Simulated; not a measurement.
`[CH3][Ge][O][SiH3]` + `FCS` → `[SiH3][O][GeH]` + `CSCF` at 500 K and 1 bar (formal exchange of groups at a Ge–C bond).

Gas-phase electronic energies from the program, PBE0-D4/def2-TZVP geometries. CBS: MP2 limit from def2 TZ/QZ plus the TZ coupled-cluster correction, frozen cores. For Ge outer-core shells are correlated without core-valence functions, which leaves a few kJ/mol of doubt a bond. Scalar relativity is left out up to krypton. One conformer a species, not always the lowest.

```json
{"species": "`[CH3][Ge][O][SiH3]`", "CCSD(T)/CBS energy (Eh)": "-2482.07221", "H − E (kJ/mol)": "216.5", "S (J/(mol·K))": "431.5"}
{"species": "`FCS`", "CCSD(T)/CBS energy (Eh)": "-537.40796", "H − E (kJ/mol)": "130.0", "S (J/(mol·K))": "305.7"}
{"species": "`[SiH3][O][GeH]`", "CCSD(T)/CBS energy (Eh)": "-2442.79250", "H − E (kJ/mol)": "128.6", "S (J/(mol·K))": "366.3"}
{"species": "`CSCF`", "CCSD(T)/CBS energy (Eh)": "-576.66859", "H − E (kJ/mol)": "216.8", "S (J/(mol·K))": "357.4"}
```

H − E and S are ideal-gas, rigid-rotor, harmonic terms from PBE0-D4/def2-TZVP, for one conformer and one mirror image of each species. 1 Eh = 2625.50 kJ/mol, R = 8.31446 J/(mol·K).

By hand: ΔE, ΔH, ΔS and ΔG.

ΔE = (-2442.79250) + (-576.66859) − (-2482.07221) − (-537.40796) = 0.01908 Eh = 50.1 kJ/mol. Δ(H − E) = 128.6 + 216.8 − 216.5 − 130.0 = -1.1, so ΔH = 49.0 kJ/mol. ΔS = 366.3 + 357.4 − 431.5 − 305.7 = -13.5 J/(mol·K). ΔG = 49.0 − 500 × (-13.5)/1000 = 55.8 kJ/mol.

By hand: the equilibrium constant, and the temperature at which ΔG would vanish if ΔH and ΔS stayed fixed.

log₁₀ K = −ΔG/(RT ln 10) = -5.8. ΔH and −TΔS have one sign here, so there is no such temperature.

The number of gas molecules stays the same, so ΔS is small and ΔH decides. A doubt of 5 kJ/mol in ΔE shifts log₁₀ K by 0.5 here. Other conformers and mirror images would add mixing entropy, several J/(mol·K) or more a flexible species. These are equilibria of isolated gas molecules and say nothing of rates. Largest T1 diagnostic: 0.014 (customary marks: 0.02 for closed shells, 0.045 for open ones).

Wall-clock times of runs on species here (6 to 10 atoms): PBE0-D4/def2-TZVP relaxation (4 runs), 13 to 70 s each; PBE0-D4/def2-TZVP vibrational analysis (4 runs), 38 s to 7.9 min each. They ran on 2 threads of Arm Neoverse V1 (where recorded). Some hosts were shared, so the times are rough. The program was a development build.
